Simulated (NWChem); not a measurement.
|  | SMILES | formula | geometry optimised at |
|---|---|---|---|
| A | O[SiH2][GeH2][Cl] | GeSiH5OCl | PBE0/def2-SVP |
| B | CC(C)(C)C | C5H12 | PBE0/def2-SVP |
| C | N[Si]Br | SiNH2Br, singlet | B3LYP/6-31G* (spherical d) |
| D | FC(B(C)F)F | C2H4BF3 | PBE0/def2-SVP |

Task: Rank by dipole moment, lowest first, as NWChem gives it at B3LYP/STO-3G. Flexible species stand in one conformer each, which need not be the lowest.

Result: B (0.00 D), D (1.02 D), A (2.65 D), C (3.32 D)
